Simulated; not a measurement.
`F[Si](F)(F)[AlH2]` + `NCN` → `NC[NH][AlH2]` + `F[SiH](F)F`  (cleavage of the Al–Si bond)

Program: an electronic-structure code. Geometries: PBE0-D4/def2-TZVP. ΔE: electronic, gas phase. CCSD(T)/CBS adds triple-zeta CCSD(T) − MP2 to the extrapolated MP2 energy (def2 sets, frozen cores). Functionals use def2-TZVPP. One conformer a species, not always the lowest.

`F[Si](F)(F)[AlH2]`:

Cartesian coordinates in Å:
```
F 0.714 1.314 -1.625
Si 0.824 0.535 -0.246
F 1.163 1.634 0.851
F 2.113 -0.387 -0.367
Al -1.191 -0.762 0.336
H -2.440 -0.749 -0.635
H -1.182 -1.584 1.687
```

`NCN`:

Z-matrix (Å, degrees):
```
C
N 1 1.459
N 1 1.440 2 113.7
H 1 1.094 2 106.9 3 -119.6
H 1 1.099 2 113.6 3 122.8
H 2 1.013 1 110.9 3 166.8
H 2 1.014 1 110.8 3 -74.4
H 3 1.012 1 110.9 2 70.0
H 3 1.014 1 109.4 2 -47.9
```

`NC[NH][AlH2]`:

Z-matrix (Å, degrees):
```
C
N 1 1.438
N 1 1.452 2 110.6
H 1 1.101 2 107.5 3 -125.1
H 1 1.099 2 111.4 3 118.4
Al 2 1.770 1 128.5 3 123.3
H 2 1.012 1 110.5 3 -54.5
H 3 1.013 1 111.0 2 172.2
H 3 1.013 1 110.3 2 -68.2
H 6 1.585 2 117.4 1 -0.7
H 6 1.583 2 117.8 1 179.5
```

`F[SiH](F)F`:

Z-matrix (Å, degrees):
```
Si
F 1 1.573
F 1 1.573 2 108.3
F 1 1.573 2 108.3 3 117.1
H 1 1.461 2 110.7 3 -121.4
```

```tsv
species	revPBE energy (Eh)
`F[Si](F)(F)[AlH2]`	-832.76700
`NCN`	-151.22900
`NC[NH][AlH2]`	-394.22889
`F[SiH](F)F`	-589.80034
```

Problem. Work out ΔE.

Solution. ΔE = (-394.22889) + (-589.80034) − (-832.76700) − (-151.22900) = -0.03323 Eh = -0.90 eV. CCSD(T)/CBS gives -1.16 eV.

Largest T1 diagnostic among the species: 0.012.

From BLYP to BHLYP (50 % exact exchange), in def2-TZVPP and without D4, ΔE moves by −0.10 eV. Leaving LDA and LC-ωPBE aside and taking each functional with its dispersion term where it has one, the values, not all of them listed here, spread over 0.25 eV, from B97M-V to PBE-D4. LDA lies −0.11 eV from PBE without D4. At CCSD(T), def2-SVP lies −0.08 eV from the extrapolated value and def2-TZVPP −0.03 eV.

Wall-clock times of runs on species here (5 to 11 atoms): PBE-D4/def2-TZVPP single point (4 runs), 1.4 to 3.5 s each; PBE0-D4/def2-TZVPP single point (4 runs), 1.4 to 4.1 s each; LC-wPBE/def2-TZVPP single point (3 runs), 1.9 to 3.6 s each; B97M-V/def2-TZVPP single point (4 runs), 4.7 to 14 s each; CCSD(T)/def2-TZVPP single point (4 runs), 25 s to 8.6 min each; PBE0-D4/def2-TZVP vibrational analysis (4 runs), 37 s to 3.2 min each. They ran on 2 threads of Arm Neoverse V1 (where recorded). Some hosts were shared, and the program was a development build.
